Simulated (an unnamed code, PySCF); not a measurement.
Constitutional and geometric isomers with formula C4H7F. Isolated molecules, 0 K electronic values unless said otherwise. One relaxed conformer stands for each flexible species; it need not be the lowest. Strings in code marks are SMILES.

Quantity: electronic energy of isomers of C4H7F relative to `C/C=C/CF` (C–C–C–F torsion 0°), in kcal/mol.

Level 1: frozen-core MP2/cc-pVTZ // CAM-B3LYP-D3(BJ)/def2-TZVP (unnamed code)
Level 2: PBE/6-31G* // CAM-B3LYP-D3(BJ)/def2-TZVP (PySCF)
Level 3: SVWN5/6-31G* // CAM-B3LYP-D3(BJ)/def2-TZVP (PySCF)
Level 4: HF/3-21G // CAM-B3LYP-D3(BJ)/def2-TZVP (PySCF)

```tsv
species	level 2	level 3	level 4
`C/C=C\CF` (C–C–C–F torsion 179°)	3.17	3.38	3.17
```

Question: What does level 1 give for each?

Answer: 
- `C/C=C\CF` (C–C–C–F torsion 179°): 2.39
